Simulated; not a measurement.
## What each rung costs, and what it gives

Saddle point of CH$_{5}$BF$_{3}$N, closed shell (BF₃ ([F][B]([F])[F]) + CH₅N ([CH3][NH2]) → CH₄BF₂N ([CH3][NH][B]([F])[F]) + HF; bonds formed: F2–H5; dative contacts that become bonds: B1–N6; bonds broken: B1–F2, H5–N6), PBE0-D4/def2-TZVP structure:

```tsv
atom	x (Å)	y (Å)	z (Å)
B1	-1.1113	0.3839	0.4475
F2	-1.1773	-1.2899	1.2188
F3	-1.8313	0.2601	-0.6613
F4	-1.5382	1.1930	1.4121
H5	-0.1603	-0.9763	0.9666
N6	0.3703	0.1292	0.3658
C7	1.0128	-0.0578	-0.9314
H8	0.9099	0.7099	0.9937
H9	2.0057	-0.4895	-0.8003
H10	1.1044	0.8819	-1.4816
H11	0.4153	-0.7443	-1.5299
```

Barriers are electronic and count from the start structure reached by relaxing down the imaginary mode.

Basis: as named in each row; cores frozen in the correlated methods. B3LYP uses VWN-RPA correlation. Extrapolation: Hartree–Fock as exp(−7.88 √X), correlation as X^−2.97.

Times are rough, for one single point on 8 threads of a shared host (Arm Neoverse V2).

The estimate by CCSD(T) at an estimated basis limit (MP2 extrapolated from triple and quadruple zeta, plus CCSD(T) − MP2 in triple zeta) is 42.51 kcal/mol.

| method | basis | time (s) | barrier (kcal/mol) | method less estimate |
| --- | --- | --- | --- | --- |
| HF | STO-3G | under 1 | 41.54 | -0.98 |
| PBE-D4 | STO-3G | under 1 | 5.30 | -37.22 |
| SPW92 | def2-SVP | under 1 | 31.54 | -10.98 |
| B3LYP-D4 | 6-31G | under 1 | 41.92 | -0.59 |
| PBE-D4 | def2-SVP | under 1 | 33.50 | -9.01 |
| PBE0-D4 | def2-SVP | under 1 | 38.31 | -4.20 |
| SPW92 | def2-TZVPP | under 1 | 33.35 | -9.16 |
| PBE-D4 | def2-TZVPP | 1 | 35.16 | -7.35 |
| BLYP-D4 | def2-TZVPP | 1 | 36.64 | -5.88 |
| B3LYP-D4 | def2-TZVPP | 1 | 39.99 | -2.52 |
| BHLYP-D4 | def2-TZVPP | 1 | 44.86 | 2.35 |
| PBE0-D4 | def2-TZVPP | 2 | 39.49 | -3.03 |
| CAM-B3LYP-D4 | def2-TZVPP | 2 | 40.98 | -1.53 |
| wB97M-V | def2-SVP | 2 | 38.82 | -3.69 |
| r2SCAN-D4 | def2-TZVPP | 2 | 39.14 | -3.37 |
| r2SCAN0-D4 | def2-TZVPP | 2 | 41.85 | -0.66 |
| B2PLYP | def2-TZVPP | 3 | 41.02 | -1.50 |
| PBE-QIDH | def2-TZVPP | 3 | 42.17 | -0.34 |
| RPA on PBE | def2-TZVPP | 3 | 41.91 | -0.60 |
| wB97X-V | def2-TZVPP | 4 | 41.23 | -1.28 |
| wB97M-V | def2-TZVPP | 4 | 40.49 | -2.02 |
| B97M-V | def2-TZVPP | 4 | 42.31 | -0.20 |
| CCSD(T) | def2-SVP | 5 | 42.88 | 0.37 |
| MP2 | def2-QZVPP | 12 | 41.21 | -1.31 |
| CCSD(T) | def2-TZVPP | 140 | 42.68 | 0.17 |

All methods are single points on the PBE0-D4 structures.

The T1 diagnostic stays at or below 0.012.

The step is the kind of exchange with an N–H group that builds nitride films in atomic layer and chemical vapour deposition.

Labels in which every atom is bracketed show which atoms are joined, not bond orders.
